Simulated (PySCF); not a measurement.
Ga2(mu-F)2(H)4 (F2Ga2H4), SMILES [F][GaH2].[GaH2][F] (of the two monomers; the molecule is their bridged dimer), neutral, multiplicity 1.

The structure is a stationary point at B3LYP-D3(BJ)/def2-SVP. The isomer is the one that the SMILES or the coordinates give; other isomers of the formula were not compared.

All values below come from TDA-LC-ωPBE/def2-SVPD (PySCF).

Vertical excitations. The molecule is in vacuum. State labels are in the subgroup D2h.

### Question
Estimate the UV-visible absorptions. (An estimate is asked for; the answer gives what the named calculation found.)

### Answer

| state | symmetry | energy (eV) | λ (nm) | f | main pairs |
|---|---|---|---|---|---|
| S1 | B1g | 7.21 | 172 | 0.000 | HOMO→LUMO 74 %, HOMO−1→LUMO+4 20 % |
| S2 | Au | 7.38 | 168 | 0.000 | HOMO−1→LUMO 63 %, HOMO→LUMO+4 31 % |
| S3 | B3u | 8.33 | 149 | 0.006 | HOMO→LUMO+3 70 % |
| S4 | B2g | 8.48 | 146 | 0.000 | HOMO−1→LUMO+3 60 %, HOMO→LUMO+2 19 % |
| S5 | B3u | 8.96 | 138 | 0.704 | HOMO→LUMO+1 62 %, HOMO−1→LUMO+2 19 % |
| S6 | B2g | 8.98 | 138 | 0.000 | HOMO−1→LUMO+1 44 %, HOMO→LUMO+2 24 %, HOMO→LUMO+6 13 % |
| S7 | B3g | 9.19 | 135 | 0.000 | HOMO−2→LUMO 86 % |
| S8 | Au | 9.91 | 125 | 0.000 | HOMO→LUMO+4 61 %, HOMO−1→LUMO 32 % |
| S9 | B1g | 9.92 | 125 | 0.000 | HOMO−1→LUMO+4 61 %, HOMO→LUMO 17 %, HOMO−6→LUMO 12 % |
| S10 | B3u | 9.99 | 124 | 0.660 | HOMO→LUMO+5 64 %, HOMO−5→LUMO 13 % |
| T1 | B1g | 6.60 | 188 | 0 | HOMO→LUMO 67 %, HOMO−1→LUMO+4 23 % |
| T2 | Au | 6.72 | 185 | 0 | HOMO−1→LUMO 59 %, HOMO→LUMO+4 30 % |
| T3 | B3u | 7.38 | 168 | 0 | HOMO→LUMO+5 33 %, HOMO−1→LUMO+6 30 %, HOMO→LUMO+1 10 %, HOMO→LUMO+17 8 % |
| T4 | B2g | 7.43 | 167 | 0 | HOMO→LUMO+6 36 %, HOMO−1→LUMO+5 28 %, HOMO−1→LUMO+1 8 %, HOMO−1→LUMO+3 8 % |
Triplets are in the Tamm–Dancoff approximation.
